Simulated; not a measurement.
A set of 12 reactions (ligand exchange), with CCSD(T)/CBS values in kJ/mol:

| reaction | ΔE |
| --- | --- |
| `[CH3][SnH2][GeH3]` + `BS` → `B[S][GeH3]` + `[CH3][SnH3]` | 11.5 |
| `[F][Ga]([Cl])[O][SiH3]` + `CC(C)(C)O` → `CC(C)(C)[O][Ga]([F])[Cl]` + `O[SiH3]` | 7.5 |
| `N[SiH2]C(F)F` + `[AlH2][SH]` → `N[SiH2][S][AlH2]` + `FCF` | -101.7 |
| `[F][Ti]12345678([Cl])([C@H]9[C@@H]1[C@@H]2[C@@H]3[C@H]94)[C@H]1[C@@H]5[C@@H]6[C@@H]7[C@H]18` + H–F → `[F][Ti]12345678([F])([C@H]9[C@@H]1[C@@H]2[C@@H]3[C@H]94)[C@H]1[C@@H]5[C@@H]6[C@@H]7[C@H]18` + HCl | 11.1 |
| `[F][Ga]([Cl])[O][SiH3]` + `[NH2][Sc]([OH])[OH]` → `[NH2][Sc]([OH])[O][SiH3]` + `[OH][Ga]([F])[Cl]` | -16.7 |
| `[F][Ga]([Cl])[O][SiH3]` + HCl → `[SiH3][O][Ga]([Cl])[Cl]` + H–F | -39.5 |
| `[F][Ga]([Cl])[O][SiH3]` + `BO` → `B[O][Ga]([Cl])[O][SiH3]` + H–F | 24.1 |
| `C[O][Zr]1234([OH])([N](C)C)[C@H]5[C@@H]1[C@@H]2[C@@H]3[C@H]54` + H–F → `C[O][Zr]1234([F])([N](C)C)[C@H]5[C@@H]1[C@@H]2[C@@H]3[C@H]54` + H₂O | -57.4 |
| `[NH2][Zr]([OH])([OH])[F]` + H–F → `[NH2][Zr]([OH])([F])[F]` + H₂O | -48.9 |
| `[CH3][SnH2][GeH3]` + HCl → `[Cl][SnH2][GeH3]` + CH₄ | -113.9 |
| `C[NH][Sn]([F])([F])[F]` + `CNC` → `C[N](C)[Sn]([F])([F])[F]` + CH₃NH₂ | -1.3 |
| `C[O][SnH2][O]C` + CH₃NH₂ → `C[NH][SnH2][O]C` + CH₃OH | 27.1 |

Calculated with an electronic-structure code (gas phase, PBE0-D4/def2-TZVP geometries, no zero-point term in ΔE). CCSD(T)/CBS is the MP2 limit (def2-TZVPP, def2-QZVPP) plus CCSD(T) − MP2 in def2-TZVPP, frozen cores. This one scheme is used for every species. DFT in def2-TZVPP. B3LYP here is the variant with VWN-RPA as its local correlation; programs differ in this. def2 core potentials past Kr. For Ga, Ge, Sc, Sn, Ti, Zr outer-core shells are correlated without core-valence functions, which leaves a few kJ/mol of doubt a bond. Scalar relativity is left out up to krypton. One conformer a species, not always the lowest.

Question: Give the mean, mean absolute and largest difference (level minus CCSD(T)/CBS, kJ/mol) for: r2SCAN-D4, PBE0-D4, B3LYP-D4, ωB97X-V, ωB97M-V, B2PLYP, PBE, B3LYP, HF/def2-TZVPP, MP2/def2-TZVPP, CCSD/def2-TZVPP, HF/CBS(def2), MP2/CBS(def2), CCSD/CBS(def2). (Estimate.)

Answer: Computed: 
```csv
level,mean,mean absolute,largest
r2SCAN-D4,-2.6,6.8,-23.4
PBE0-D4,-1.8,3.5,-11.1
B3LYP-D4,-1.6,5.7,-19.5
ωB97X-V,-1.3,7.1,-23.1
ωB97M-V,-0.9,5.3,-17.7
B2PLYP,0.3,6.0,-13.1
PBE,-1.0,7.4,-25.9
B3LYP,-0.3,10.1,-31.7
HF/def2-TZVPP,-1.7,12.1,-30.3
MP2/def2-TZVPP,1.3,4.4,19.0
CCSD/def2-TZVPP,0.0,4.3,-16.6
HF/CBS(def2),-1.5,12.9,-30.2
MP2/CBS(def2),1.2,4.7,27.0
CCSD/CBS(def2),-0.1,1.9,-8.6
```

The largest T1 diagnostic in the set is 0.018, for `[F][Ti]12345678([Cl])([C@H]9[C@@H]1[C@@H]2[C@@H]3[C@H]94)[C@H]1[C@@H]5[C@@H]6[C@@H]7[C@H]18` (customary mark 0.02).

CCSD(T)/CBS is a level of theory with its own doubt, and the functionals carry their triple-zeta basis error, so these figures describe this set and don't rank the functionals.

Wall times of runs on species here (2 to 27 atoms): PBE0-D4/def2-TZVPP single point (36 runs), 0.15 to 12 s each on 2 to 11 threads, plus one NVIDIA H100 GPU for 9 of the runs; r2SCAN-D4/def2-TZVPP single point (36 runs), 0.45 to 14 s each on 2 to 11 threads, plus one NVIDIA H100 GPU for 9 of the runs; B97M-V/def2-TZVPP single point (35 runs), 0.45 to 15 s each on 2 to 11 threads, plus one NVIDIA H100 GPU for 8 of the runs; CCSD(T)/def2-QZVPP single point (9 runs), 0.75 to 87 s each on 2 threads; PBE0-D4/def2-TZVP relaxation (36 runs), 0.65 s to 3.4 min each on 2 to 11 threads, plus one NVIDIA H100 GPU for 9 of the runs; PBE0-D4/def2-TZVP vibrational analysis (29 runs), 0.8 s to 3.6 min each on 2 to 4 threads, plus one NVIDIA H100 GPU for 3 of the runs. They ran on various AMD EPYC, Arm Neoverse and Intel Xeon processors (where recorded). Some hosts and some GPUs were shared, so the times are rough. The program was a development build.
